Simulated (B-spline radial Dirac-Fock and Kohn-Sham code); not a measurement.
**Magnetic form factor of the 3d shell of U⁶⁷⁺**

System: the U⁶⁷⁺ ion, [Ar] 3d7.

Level of theory: Dirac-Fock orbitals of the configuration average with a finite nucleus; a radial atomic solver. ⟨j_K⟩ is the integral of the 3d radial density with the spherical Bessel function j_K(4πsr), s = sin θ/λ.

```csv
s (Å⁻¹),⟨j0⟩,⟨j2⟩,⟨j4⟩
0,1.0000,0.0000,0.0000
0.09,0.9988,0.0005,0.0000
0.11,0.9982,0.0007,0.0000
0.14,0.9971,0.0012,0.0000
0.17,0.9958,0.0017,0.0000
0.21,0.9935,0.0026,0.0000
0.26,0.9901,0.0039,0.0000
0.32,0.9851,0.0060,0.0000
0.39,0.9779,0.0088,0.0000
0.48,0.9667,0.0132,0.0001
0.59,0.9501,0.0197,0.0002
0.73,0.9247,0.0296,0.0004
0.9,0.8878,0.0437,0.0008
1.11,0.8344,0.0637,0.0019
1.37,0.7589,0.0908,0.0040
```

Radial moments of the shell: ⟨r²⟩ = 0.01995, ⟨r⁴⟩ = 0.0006691, ⟨r⁶⟩ = 3.391e-05 in powers of bohr.

Values without a named source are computed, but for edge energies of neutral atoms, which are taken from tables.
